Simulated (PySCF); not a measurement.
CH7ClOSi3, SMILES Cl[Si@@H]1OC[SiH2][SiH2]1. Heavy atoms are numbered as in [Cl:1][Si@@H:2]1[O:3][CH2:4][SiH2:5][SiH2:6]1. Hydrogens are named by the atom that carries them.

Geometry optimised at PBE0-D3(BJ)/def2-SVP. The structure was generated by enumeration; whether it is a known compound was not checked. The values are those of a single conformer.

Method: M06-2X/def2-TZVP (PySCF).

ESP charges are fitted to the potential on shells at 1.4 to 2.0 van der Waals radii. Atomic charges (e), one atom of each kind:

```tsv
atom	ESP fit	meta-Löwdin	Löwdin	IAO
Cl1	-0.16	-0.33	0.20	-0.35
Si2 (SiH)	0.28	0.83	-0.20	0.92
O3	-0.30	-0.62	0.06	-0.66
C4 (CH2)	-0.14	-0.21	-0.47	-0.31
Si5 (SiH2)	0.22	0.37	0.19	0.48
Si6 (SiH2)	0.05	0.07	0.08	0.12
H on Si2	0.00	-0.09	-0.03	-0.12
H on C4	0.11	0.11	0.13	0.14
H on Si5	-0.05	-0.08	-0.02	-0.11
H on Si6	-0.03	-0.05	-0.02	-0.08
```

Computed Mayer and Wiberg (Löwdin basis) orders of the bonds:
```
bond     Mayer  Wiberg
-------  -----  ------
Cl1–Si2   1.13    1.77
Si2–O3    1.15    1.52
O3–C4     0.89    1.47
C4–Si5    0.94    1.12
Si2–Si6   0.93    1.05
Si5–Si6   0.95    1.08
```
